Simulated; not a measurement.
Problem. Name a neutral molecule of C, Cl, F, Si and H with HOMO–LUMO gap (PBE/def2-TZVPP) between 5.85 and 6.15 eV and HOMO–LUMO gap (ωB97M-V/def2-TZVPP) between 12.25 and 12.55 eV (PBE0-D4/def2-TZVP geometry).

Solution. `FCC([SiH3])Cl` (6.02 eV, 12.37 eV); `FC([SiH3])Cl` (5.93 eV, 12.27 eV); `C[SiH2]C(F)Cl` (5.97 eV, 12.31 eV); `C[SiH](F)CCl` (5.94 eV, 12.52 eV); `C#CC[SiH](F)Cl` (6.02 eV, 12.27 eV); `C[Si@H](F)[C@@H](F)Cl` (5.98 eV, 12.51 eV). Other molecules can fit too; these were computed, each in one conformer that needn't be the lowest.

Wall time of a run on species here: PBE0-D4/def2-TZVP vibrational analysis, 90 s. It ran on 2 threads of AMD EPYC 7B13. Shared host; development build.
